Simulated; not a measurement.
The mendelevium anion Md- inside a hard spherical wall (all orbitals vanish at R), configuration held at [Rn] 5f14 7s2 and not refilled when levels cross. All-electron calculation, scalar-relativistic Kohn-Sham, LDA (Slater exchange, Perdew-Wang correlation), spin-polarised, spherical densities, point nucleus. Program: a radial shooting solver on a logarithmic mesh with Libxc functionals. Eigenvalues in eV for spin up, with the zero of energy where the potential of the charges vanishes at infinity; a dash marks a level that is unbound or too diffuse for the functional's potential to be trusted. A positive occupied level is held by the wall or, in an anion where self-interaction has pushed it up, behind a barrier. The pressure on the wall is -dE/dV.

R (bohr)  E (hartree)  kinetic (hartree)    e(6s)    e(6p)   e(7s)  e(7p, empty)   e(5f)  e(6d, empty)  pressure (GPa)
12        -35636.8235          44054.395  -52.895  -16.825   1.063             -   4.054             -          0.0479
10        -35636.8132          44054.438  -52.290  -16.234   1.508             -   4.653             -           0.197
6         -35636.6502          44055.063  -48.762  -12.850   5.320        10.742   8.152         9.929            8.46
4         -35635.7825          44058.454  -41.716   -6.420  18.017        31.451  15.448        19.792             171
1.5       -35544.7696          44378.028   133.90   213.39  528.12        637.69  178.48        311.85          277000

Time and hardware: 5 timed runs behind this took 0.43 to 1.1 s of wall time each (median 0.56 s), on one thread (processor not recorded).
